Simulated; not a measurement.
Someone proposes this structure and relaxes it. TiH3(OH), start shape: seesaw, trans H/O.

```xyz
6

Ti    -0.0181    -0.2851    -0.5182
O     -0.0181    -0.2851     1.8191
H     -0.8972    -0.2851     2.2290
H     -0.0181    -0.2851    -2.4935
H      1.9572    -0.2851    -0.5182
H     -1.0057     1.4256    -0.5182
```
Charge 0, spin multiplicity 1.

Level of theory: PBE-D3(BJ)/def2-TZVP, restricted.

After 22 energy evaluations the energy has fallen by 80.9 kcal/mol and the intended bonds are there, in a shape that is tetrahedral. The end point (C3v): minimum.

Final geometry:
Bond lengths (Å): Ti1–O2 1.746, Ti1–H4 1.717, Ti1–H5 1.717, Ti1–H6 1.717, O2–H3 0.966; angles (°): O2–Ti1–H4 106.3, O2–Ti1–H5 106.3, O2–Ti1–H6 106.3, H4–Ti1–H5 112.5, H4–Ti1–H6 112.5, H5–Ti1–H6 112.5, Ti1–O2–H3 179.5.

Bonds are judged by distance (1.2 times the sum of covalent radii, 1.32 for bridging hydrogen, 1.5 where pieces are held stiffly; atoms across a flat four-ring of two O, N, S or halogen bridges, and doubly bridged s-block atoms, are not joined).
